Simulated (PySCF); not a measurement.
Ds⁷⁰⁺ (darmstadtium, charge +70) across methods

[Kr] 4d4, high-spin 5D determinant. All numbers are calculated (PySCF 2.14, the non-relativistic Hamiltonian (point nucleus), in an even-tempered Gaussian basis (17 s from 13 bohr⁻², ratio 2.5; 11 p from 17 bohr⁻², ratio 2.5; 8 d from 17 bohr⁻², ratio 2.5; 4 f from 70 bohr⁻², ratio 2.7; 3 g from 100 bohr⁻², ratio 2.7)).

```tsv
method	E (hartree)	mean ε 4p α (eV)	mean ε 4p β (eV)	mean ε 4d α (eV)	Σ⟨r²⟩ (bohr²)	⟨S²⟩
r2SCAN	-34915.13	-5404.7	-5382.4	-5126.2	1.248	6.000
UHF	-34913.32981	-5463.2	-5420.4	-5170.7	1.248	6.000
MN15	-34921.36	-5393.7	-5395.6	-5131.5	1.245	6.000
TPSSh	-34914.58	-5405.1	-5384.3	-5128.5	1.248	6.000
PBE0	-34914.76	-5413.5	-5390.1	-5135.7	1.247	6.000
LDA	-34901.16	-5394.7	-5379.0	-5122.5	1.247	6.000
```

(1) Estimate the same row for PBE.

A non-relativistic calculation at this Z misses sizeable relativistic shifts. Spin-orbit coupling is strong in this species (close to jj coupling), so the high-spin LS determinant is a model state, not a physical level.

## Answers

(1) E (hartree) = -34914.43; mean ε 4p α (eV) = -5396.2; mean ε 4p β (eV) = -5379.2; mean ε 4d α (eV) = -5123.3; Σ⟨r²⟩ (bohr²) = 1.247; ⟨S²⟩ = 6.000.
